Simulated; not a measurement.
Input for the program: U-CCSD(T)/cc-pV(D+d)Z on BClH2 (SMILES BCl), a point of a bond scan (R = 1.600 Å). Files ending in .json are basis or fitting sets from the Basis Set Exchange.

Input:
```yaml
crystal:
  periodic: [false, false, false]
  atoms:
    - {symbol: B, position_ang: [-0.01674942, -0.39900588, -1.11834023]}
    - {symbol: H, position_ang: [-1.43270105, -0.52184970, -1.85371793]}
    - {symbol: H, position_ang: [1.01635248, -0.68323555, -1.62530308]}
    - {symbol: Cl, position_ang: [0.00782336, 0.18636860, 0.52235698]}
basis:
  gaussian:
    orbitals: cc-pV_D+d_Z.json
correlation: {method: ccsd_t, electrons: outside_noble_gas}
scf: {omitted_lower_state_checks: [cluster_reference]}
magnetization: {spin_polarized: true, initial_magnetization: 0}
```

Program output:

```
WARN dft: RAYON_NUM_THREADS=1 ignored (pool sized by the plan → 1); use --threads N
Functional definition: HF
these checks for a lower state are left out or cut short: cluster_reference
integrals: 0.02 GiB planned
456 factors; integrals over basis functions are off by at most 1.5e-3 eV
mean field: 0.10 GiB planned
mean field evaluation 1: about -13205.7906 eV, gradient 8.8e0 eV
mean field evaluation 2: about -13205.8204 eV, gradient 8.9e0 eV
mean field evaluation 4: about -13206.5280 eV, gradient 1.2e0 eV
mean field evaluation 8: about -13206.5428 eV, gradient 1.1e-3 eV
mean field -13206.54281819 eV, -485.3314968522 hartree, gradient 6.4e-6 eV, S^2 0.000000; 0 other end points of the search recorded, 0 dependent functions left out
6 core orbitals not correlated
reference -13206.54281819 eV, -485.3314968522 hartree; 6, 6 occupied and 35, 35 virtual orbitals, 456 factors
second order -6.21764294 eV of doubles, -0.00000000 eV of singles
coupled cluster: 0.10 GiB planned
cycle   1  -6.81401487 eV  change   -6.0e-1 eV  update   6.6e-2
cycle   2  -7.03359024 eV  change   -2.2e-1 eV  update   2.2e-2
cycle   3  -7.07706837 eV  change   -4.3e-2 eV  update   1.1e-2
cycle   4  -7.07481888 eV  change    2.2e-3 eV  update   3.4e-3
cycle   5  -7.07412723 eV  change    6.9e-4 eV  update   1.2e-3
cycle   6  -7.07408799 eV  change    3.9e-5 eV  update   3.4e-4
cycle   7  -7.07407699 eV  change    1.1e-5 eV  update   1.0e-4
cycle   8  -7.07409222 eV  change   -1.5e-5 eV  update   2.7e-5
cycle   9  -7.07408998 eV  change    2.2e-6 eV  update   7.1e-6
perturbative correction -0.18412932 eV, -0.0067666279 hartree
Total energy: -13213.80103750 eV, -485.5982314919 hartree
Checks for a lower state left out: cluster_reference
```

The run converged.

Cost: roughly 0.9 core-seconds.
